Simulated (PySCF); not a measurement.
## Correlation energy of Cf⁷⁵⁺ (californium, charge +75)

Starting occupation: [Ar] 3d5, 3d3/2 with m_j = -3/2, -1/2, +1/2, +3/2, 3d5/2 with m_j = +5/2. Computed with PySCF 2.14 in an uncontracted even-tempered set (15 s from 29 bohr⁻², ratio 2.8; 13 p from 38 bohr⁻², ratio 2.8; 8 d from 38 bohr⁻², ratio 2.8; 3 f from 120 bohr⁻², ratio 3), with X2C-1e with screened-nucleus spin-orbit coupling, Gaussian nucleus. Frozen: [Ne]; 13 electrons correlated; the 72 highest virtual spinors left out.

MP2 pair energies summed by pair of shells (mhartree):

| pair | energy | share (%) |
| --- | --- | --- |
| 3p3/2-3p3/2 | -128.10 | 23.6 |
| 3d3/2-3p3/2 | -112.18 | 20.6 |
| 3d3/2-3d3/2 | -73.76 | 13.6 |
| 3d5/2-3p3/2 | -34.05 | 6.3 |
| 3p1/2-3p3/2 | -33.27 | 6.1 |
| 3d3/2-3d5/2 | -32.09 | 5.9 |
| 3p3/2-3s1/2 | -29.79 | 5.5 |
| 3d3/2-3s1/2 | -28.24 | 5.2 |
| 3d3/2-3p1/2 | -26.01 | 4.8 |
| 3p1/2-3s1/2 | -14.12 | 2.6 |
| 3s1/2-3s1/2 | -9.27 | 1.7 |
| 3p1/2-3p1/2 | -9.04 | 1.7 |
| 3d5/2-3s1/2 | -7.10 | 1.3 |
| 3d5/2-3p1/2 | -6.70 | 1.2 |

Total MP2 correlation energy: -543.73 mhartree.

At this charge the one-electron X2C treatment keeps the bare 1/r₁₂, with no two-electron picture change or Breit term. The effect here is smaller than on the frozen 1s shell.

Time and hardware: the PySCF run behind this took 1.8 s of wall time on one thread of Arm Neoverse N1. The host was shared with other jobs, which can slow a run. Work shared with other runs, such as the integrals, isn't counted.
